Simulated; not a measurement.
Reactions of `C[CH2][In]([OH])[Cl]`.

Isolated molecules relaxed with PBE0-D4/def2-TZVP; ΔE leaves out vibrations. CCSD(T)/CBS is the MP2 limit (def2-TZVPP, def2-QZVPP) plus CCSD(T) − MP2 in def2-TZVPP, frozen cores. This one scheme is used for every species. Functionals use def2-TZVPP. def2 core potentials past Kr. For I, In, V outer-core shells are correlated without core-valence functions, which leaves a few kJ/mol of doubt a bond. Scalar relativity is left out up to krypton. One conformer a species, not always the lowest.

| reaction | PBE0-D4 (kcal/mol) | CCSD(T)/CBS(def2) (kcal/mol) |
| --- | --- | --- |
| `C[CH2][In]([OH])[Cl]` + `C#N` → `CCC#N` + `[OH][InH][Cl]` | -7.7 | -3.5 |
| `C[CH2][In]([OH])[Cl]` + `[NH]=[V]([NH2])([OH])[OH]` → `C[N]=[V]([NH2])([OH])[OH]` + `[CH3][In]([OH])[Cl]` | -3.3 | -2.6 |
| `C[CH2][In]([OH])[Cl]` + `[F][In]([F])[O][SiH3]` → `[OH][In]([Cl])[O][SiH3]` + `C[CH2][In]([F])[F]` | -5.3 | -4.9 |
| `C[CH2][In]([OH])[Cl]` + `CI` → `[CH3][In]([OH])[Cl]` + `CCI` | -3.8 | -3.7 |
| `C[CH2][In]([OH])[Cl]` + `C[NH][AlH2]` → `CC[N](C)[AlH2]` + `[OH][InH][Cl]` | 8.1 | 10.5 |
| `C[CH2][In]([OH])[Cl]` + `NB(O)F` → `COB(N)F` + `[CH3][In]([OH])[Cl]` | 8.5 | 9.2 |

Largest T1 diagnostic: 0.030, for `[NH]=[V]([NH2])([OH])[OH]`, so its coupled-cluster energy is less sure.

Wall-clock times of runs on species here (3 to 15 atoms): PBE0-D4/def2-TZVPP single point (16 runs), 0.3 to 6.5 s each on 2 to 4 threads, plus one NVIDIA H100 GPU for one of the runs; PBE0-D4/def2-TZVP vibrational analysis (14 runs), 3.6 s to 4.5 min each on 2 to 4 threads. They ran on various AMD EPYC and Arm Neoverse processors (where recorded). Some hosts and some GPUs were shared, and the program was a development build.
